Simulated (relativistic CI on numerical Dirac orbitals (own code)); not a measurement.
## Calculated levels, Og92+

Computed by Dirac-Coulomb-Breit CI, orbitals from a KLI potential per configuration, model QED, unscaled Slater integrals (own radial code, finite nucleus).

CI space (outside the closed core [Ne]): 3s²3p⁶3d⁸, 3s²3p⁵3d⁹, 3s²3p⁴3d¹⁰, 3s3p⁶3d⁹, 3s²3p⁶3d⁷4s, 3p⁶3d¹⁰, 3s3p⁵3d¹⁰, 3s²3p⁶3d⁷4p, 3s²3p⁶3d⁷4d, 3s²3p⁶3d⁶4s², 3s²3p⁵3d⁸4s, 3s²3p⁴3d⁹4s, 3s²3p⁶3d⁷4f, 3s²3p⁶3d⁶4s4p, 3s²3p⁴3d⁹4p, 3s²3p⁵3d⁸4p, 3s²3p⁶3d⁶4s4d, 3s²3p⁴3d⁹4d, 3s²3p⁶3d⁶4p², 3s²3p⁶3d⁷5s, 3s²3p⁵3d⁷4s², 3s²3p⁵3d⁸4d, 3s3p⁵3d⁹4s, 3s²3p⁶3d⁷5p, 3s²3p⁶3d⁶4p4d, 3s²3p⁵3d⁸4f, 3s²3p⁵3d⁷4s4p, 3s²3p⁶3d⁷5d, 3s²3p⁶3d⁷5f, 3s3p⁶3d⁸4s, 3s²3p⁶3d⁷5g, 3s3p⁵3d⁹4p, 3s²3p⁵3d⁷4p², 3s²3p⁴3d⁸4s², 3s²3p⁶3d⁷6s, 3s3p⁶3d⁷4s². Levels of other configurations are missing.

| No. | Configuration | Term | J | E (10³ cm⁻¹) | % | Lifetime (s) | jj configuration (%) |
| --- | --- | --- | --- | --- | --- | --- | --- |
| 41 | 3d⁷(4P)4s | ³P | 1 | 40525.6 | 49 | 3.30e-12 | 3d3/2^3 3d5/2^4 4s (100) |
| 42 | 3d⁷(2P)4s | ³P | 0 | 40548.0 | 100 | 2.70e-12 | 3d3/2^3 3d5/2^4 4s (100) |
| 43 | 3d⁷(4P)4s | ³P | 2 | 40554.6 | 41 | 2.53e-12 | 3d3/2^3 3d5/2^4 4s (100) |
| 44 | 3d⁷(2F)4s | ³F | 4 | 40628.3 | 67 | 4.86e-12 | 3d3/2^3 3d5/2^4 4s (100) |
| 45 | 3d⁷(2F)4s | ³F | 3 | 40645.4 | 51 | 4.79e-12 | 3d3/2^3 3d5/2^4 4s (100) |
| 46 | 3d⁷(2F)4s | ¹F | 3 | 40691.8 | 44 | 3.62e-12 | 3d3/2^3 3d5/2^4 4s (100) |
| 47 | 3d⁷(2F)4s | ³F | 2 | 40702.6 | 57 | 3.69e-12 | 3d3/2^3 3d5/2^4 4s (100) |
| 48 | 3d⁷(2D)4s | ³D | 1 | 40986.6 | 88 | 5.73e-12 | 3d3/2^3 3d5/2^4 4s (100) |
| 49 | 3d⁷(2D)4s | ³D | 2 | 41000.2 | 52 | 3.44e-12 | 3d3/2^3 3d5/2^4 4s (100) |
| 50 | 3s²3p⁵3d⁹ | ³P° | 2 | 41325.5 | 48 | 2.29e-15 | 3p1/2 3p3/2^4 3d5/2^5 (100) |
| 51 | 3s²3p⁵3d⁹ | ³F° | 3 | 41402.0 | 43 | 2.21e-15 | 3p1/2 3p3/2^4 3d5/2^5 (100) |
| 52 | 3d⁷(4F)4p | ⁵G° | 4 | 41956.3 | 34 | 1.76e-13 | 3d3/2^3 3d5/2^4 4p1/2 (100) |
| 53 | 3d⁷(4F)4p | ⁵F° | 3 | 41964.1 | 29 | 2.58e-14 | 3d3/2^3 3d5/2^4 4p1/2 (100) |
| 54 | 3d⁷(2H)4p | ³I° | 5 | 42019.0 | 28 | 1.58e-13 | 3d3/2^3 3d5/2^4 4p1/2 (100) |
| 55 | 3d⁷(4F)4p | ³F° | 4 | 42054.0 | 24 | 1.03e-14 | 3d3/2^3 3d5/2^4 4p1/2 (100) |
| 56 | 3d⁷(2H)4p | ³I° | 6 | 42117.5 | 39 | 1.06e-11 | 3d3/2^3 3d5/2^4 4p1/2 (100) |
| 57 | 3d⁷(2D)4p | ³F° | 2 | 42122.1 | 29 | 9.02e-14 | 3d3/2^3 3d5/2^4 4p1/2 (100) |
| 58 | 3d⁷(2P)4p | ³D° | 1 | 42124.3 | 38 | 6.74e-14 | 3d3/2^3 3d5/2^4 4p1/2 (100) |
| 59 | 3s²3p⁶3d⁷4p | ³D° | 2 | 42137.7 | 20 | 1.01e-13 | 3d3/2^3 3d5/2^4 4p1/2 (100) |
| 60 | 3d⁷(2P)4p | ³P° | 0 | 42143.8 | 43 | 1.02e-11 | 3d3/2^3 3d5/2^4 4p1/2 (100) |
| 61 | 3d⁷(2H)4p | ³G° | 5 | 42169.2 | 60 | 8.40e-15 | 3d3/2^3 3d5/2^4 4p1/2 (100) |
| 62 | 3d⁷(4P)4p | ³D° | 3 | 42198.3 | 31 | 1.10e-14 | 3d3/2^3 3d5/2^4 4p1/2 (100) |
| 63 | 3d⁷(2P)4p | ³D° | 1 | 42210.5 | 34 | 8.80e-15 | 3d3/2^3 3d5/2^4 4p1/2 (100) |
| 64 | 3d⁷(2F)4p | ³G° | 4 | 42276.5 | 31 | 4.72e-14 | 3d3/2^3 3d5/2^4 4p1/2 (100) |
| 65 | 3d⁷(2F)4p | ³F° | 3 | 42292.5 | 33 | 3.53e-14 | 3d3/2^3 3d5/2^4 4p1/2 (100) |
| 66 | 3d⁷(2F)4p | ¹F° | 3 | 42354.1 | 29 | 1.09e-14 | 3d3/2^3 3d5/2^4 4p1/2 (100) |
| 67 | 3d⁷(2F)4p | ³F° | 2 | 42367.4 | 25 | 1.04e-14 | 3d3/2^3 3d5/2^4 4p1/2 (100) |
| 68 | 3d⁷(2D)4p | ³F° | 2 | 42623.6 | 66 | 1.17e-13 | 3d3/2^3 3d5/2^4 4p1/2 (100) |
| 69 | 3d⁷(2D)4p | ³D° | 1 | 42688.6 | 46 | 8.36e-15 | 3d3/2^3 3d5/2^4 4p1/2 (100) |
| 70 | 3s3p⁶3d⁹ | ³D | 3 | 45054.4 | 99 | 2.02e-15 | 3s 3d5/2^5 (99) |

Energies count from the lowest computed level; ° marks odd parity; lifetimes are radiative, by E1, M1, E2, M2 decay to levels of this space only. Percentages are summed over parent terms; the parents shown are those of the largest component, closed shells are left out there. Filled j subshells are mostly left out of the jj labels.

The mean weight of the leading LS term, summed over parents, in these 30 levels is 46 %, and that of the leading jj configuration (from the same eigenvectors) 100 %, so jj coupling describes them better and the LS labels are nominal.

At this charge energies of transitions that change n are usually good to better than 1 %, and those within a shell (Δn = 0) to a few per cent.

LS names give the leading component of a level, which can be under half, so a name can repeat, a term be missing and a line seem to break the LS rules.

Timing: the calculation behind this took 15 s on one thread (processor not recorded).
